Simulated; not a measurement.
Values are calculated unless marked as measured or tabulated.
Cm, 96 electrons, occupied as [Rn] 5f7 6d1 7s1 7p1 (not the ground configuration).

Level of theory: non-relativistic Kohn-Sham, PBEsol, spin-polarised, spherical densities, point nucleus; open shells are filled with parallel spins first (spin-orbit coupling, left out, can overturn this in heavy ions); relativity is left out, which matters for an element this heavy (a radial shooting solver on a logarithmic mesh with Libxc functionals).

Energy parts (hartree):
part                       energy
total                 -28391.6888
kinetic                28385.7403
electron-nucleus      -67352.1713
Hartree                11036.1817
exchange-correlation    -461.4395

Orbitals (lengths in bohr, moments of r in powers of bohr; <r^-3> diverges for s and p1/2):
orbital  occ.  eigenvalue (hartree)  <r^-3>      <r^2>
1s up       1             -4032.184       -  0.0003313
1s down     1             -4032.183       -  0.0003313
2s up       1             -705.5242       -   0.005071
2s down     1             -705.5196       -   0.005071
2p up       3             -683.6582   32130   0.003718
2p down     3             -683.6553   32130   0.003718
3s up       1             -180.3555       -    0.03036
3s down     1             -180.3118       -    0.03036
3p up       3             -169.5470    7341    0.02763
3p down     3             -169.5067    7342    0.02763
3d up       5             -149.3319    1342    0.02081
3d down     5             -149.3016    1343    0.02081
4s up       1             -46.54252       -     0.1345
4s down     1             -46.52287       -     0.1344
4p up       3             -41.47808    1935     0.1343
4p down     3             -41.45728    1935     0.1343
4d up       5             -32.01000   326.9     0.1319
4d down     5             -31.98573   326.9     0.1318
4f up       7             -18.83001   86.22     0.1209
4f down     7             -18.79408   86.22     0.1207
5s up       1             -10.30396       -     0.5559
5s down     1             -10.15562       -     0.5530
5p up       3              -8.28931   478.6     0.6020
5p down     3              -8.13472   483.1     0.5988
5d up       5              -4.73698   68.20     0.7361
5d down     5              -4.57071   68.92     0.7328
5f up       7              -0.63482   9.935      1.478
5f down     0              -0.46992   9.750      1.562
6s up       1              -1.52672       -      2.756
6s down     1              -1.40866       -      2.842
6p up       3              -0.95795   76.07      3.502
6p down     3              -0.85842   70.97      3.639
6d up       1              -0.18248   4.971      8.902
6d down     0              -0.11670   4.547      9.068
7s up       1              -0.16629       -      21.08
7p up       1              -0.07961   5.664      33.50

The highest occupied level is 7p up at -2.166 eV. The configuration is held as typed, so some empty levels lie below it. The spin density at the nucleus is 9.137 e/bohr^3 (1s 0.012, 2s -0.513, 3s -1.045, 4s -0.053, 5s -4.451, 6s 5.226, 7s 9.961). The density falls to 0.001 e/bohr^3 at r = 5.58 bohr. Spin moment in Bohr magnetons: 10.

Run time: the calculation behind this needed 0.27 s on one thread (processor not recorded).
